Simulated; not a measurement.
Values are calculated unless marked as measured or tabulated.
Problem. The mean radii <r> (bohr) of the occupied orbitals of an atom or ion are listed with their occupations. Level of theory: non-relativistic Kohn-Sham, LB94 model potential, spin-polarised, spherical densities, point nucleus (a radial shooting solver on a logarithmic mesh with Libxc functionals).

| orbital | occ. | <r> |
|---|---|---|
| 1s down | 1 | 0.01541 |
| 1s up | 1 | 0.01541 |
| 2s down | 1 | 0.06433 |
| 2s up | 1 | 0.06433 |
| 2p down | 3 | 0.05419 |
| 2p up | 3 | 0.05419 |
| 3s up | 1 | 0.1577 |
| 3s down | 1 | 0.1577 |
| 3p up | 3 | 0.1492 |
| 3p down | 3 | 0.1492 |
| 3d up | 5 | 0.1290 |
| 3d down | 5 | 0.1289 |
| 4s up | 1 | 0.3138 |
| 4s down | 1 | 0.3139 |
| 4p up | 3 | 0.3094 |
| 4p down | 3 | 0.3095 |
| 4d up | 5 | 0.2968 |
| 4d down | 5 | 0.2969 |
| 4f up | 1 | 0.2677 |

Name the element and its charge. Open shells, if any, are filled with parallel spins first.

Solution. Z = 98, californium, charge +51: Cf51+ in [Kr] 4d10 4f1. The 1s radius gives Z: for a bare nucleus <r> = 1.5/Z, 0.01531 bohr for Z = 98, and screening makes it slightly larger (0.01541 here). The occupations add up to 47, and the charge is Z minus that.

Run time: the calculation behind this needed 0.2 s on one thread (processor not recorded).
